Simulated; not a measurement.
A set of 12 reactions (ligand exchange), with CCSD(T)/CBS values in kJ/mol:

```tsv
reaction	ΔE
`O/C=C/[SiH2][SiH3]` + `O[Si](Cl)(Cl)Cl` → `[SiH3]O[Si](Cl)(Cl)Cl` + `O/C=C/[SiH3]`	-110.3
`[BH2][AlH][O]C` + `C[SiH](S)Cl` → `BS[SiH](C)Cl` + `C[O][AlH2]`	-126.7
`NBOC[SiH2]F` + H₂S → `NBS` + `OC[SiH2]F`	52.6
`O[SiH](O)O[SiH](O)Cl` + `N[SiH](O)O` → `O[SiH](O)N[SiH](O)Cl` + `O[SiH](O)O`	49.5
`N[Si](O)(F)F` + NH₃ → `N[Si](N)(F)F` + H₂O	37.1
`B[SiH2][SiH](C)F` + CH₃OH → `B[SiH2]OC` + `C[SiH2]F`	-83.7
`BOB` + `CNCF` → `BN(C)CF` + `BO`	-36.5
`C[SiH](F)[SiH2]F` + `N[SiH](O)O` → `C[SiH](F)N[SiH](O)O` + `F[SiH3]`	-102.6
`O[SiH2][AsH2]` + `O[SiH2]F` → `O[SiH2]O[SiH2]F` + `[AsH3]`	-101.7
`[GaH2][SnH3]` + CH₃NH₂ → `C[NH][SnH3]` + `[GaH3]`	69.8
`O/C=C/[SiH2][SiH3]` + `[CH3][Al]([OH])[SiH3]` → `[CH3][Al]([SiH3])[O][SiH3]` + `O/C=C/[SiH3]`	-112.6
`CB(F)[SiH3]` + `CC(C)S` → `CC(C)S[SiH3]` + `CBF`	-83.0
```

Gas-phase electronic energies from the program, PBE0-D4/def2-TZVP geometries. CCSD(T)/CBS is the MP2 limit (def2-TZVPP, def2-QZVPP) plus CCSD(T) − MP2 in def2-TZVPP, frozen cores. This one scheme is used for every species. Double bonds are as drawn, so ΔE can hold a change between cis and trans. DFT in def2-TZVPP. B3LYP here is the variant with VWN-RPA as its local correlation; programs differ in this. def2 core potentials past Kr. For As, Ga, Sn outer-core shells are correlated without core-valence functions, which leaves a few kJ/mol of doubt a bond. Scalar relativity is left out up to krypton. Each species was taken in one conformer, which may not be the lowest.

(1) Give the mean, mean absolute and largest difference (level minus CCSD(T)/CBS, kJ/mol) for: PBE-D4, r2SCAN-D4, PBE0-D4, B3LYP-D4, ωB97X-V, ωB97M-V, PBE, PBE0, CCSD(T)/def2-TZVPP, HF/def2-QZVPP, SCS-MP2/def2-QZVPP, HF/CBS(def2), MP2/CBS(def2), CCSD/CBS(def2). (Estimate.)

The largest T1 diagnostic in the set is 0.014, for `BO` (customary mark 0.02).

CCSD(T)/CBS is a level of theory with its own doubt, and the functionals carry their triple-zeta basis error, so these figures describe this set and don't rank the functionals.

Answers

(1) The program gave:
```csv
level,mean,mean absolute,largest
PBE-D4,9.2,14.4,28.2
r2SCAN-D4,2.3,4.5,9.0
PBE0-D4,6.4,9.5,19.1
B3LYP-D4,0.8,1.8,4.0
ωB97X-V,1.1,2.3,5.1
ωB97M-V,-1.3,1.7,-3.9
PBE,10.5,14.6,29.7
PBE0,7.6,10.0,20.1
CCSD(T)/def2-TZVPP,-0.5,2.0,3.5
HF/def2-QZVPP,-5.3,17.5,-34.8
SCS-MP2/def2-QZVPP,-5.3,6.7,-13.8
HF/CBS(def2),-5.4,17.7,-35.1
MP2/CBS(def2),-4.6,4.9,-11.7
CCSD/CBS(def2),0.0,2.6,4.4
```

Wall times of runs on species here (3 to 15 atoms): PBE-D4/def2-TZVPP single point (45 runs), 0.2 to 11 s each on 2 to 4 threads, plus one NVIDIA H100 GPU for 6 of the runs; B97M-V/def2-TZVPP single point (37 runs), 0.55 to 23 s each on 2 to 4 threads; CCSD(T)/def2-QZVPP single point (11 runs), 1.4 s to 2.5 min each on 2 to 4 threads, plus one NVIDIA H100 GPU for 2 of the runs; PBE0-D4/def2-TZVP vibrational analysis (37 runs), 0.8 s to 6.4 min each on 2 to 4 threads. They ran on various AMD EPYC, Arm Neoverse and Intel Xeon processors (where recorded). Some hosts and some GPUs were shared, and the program was a development build.
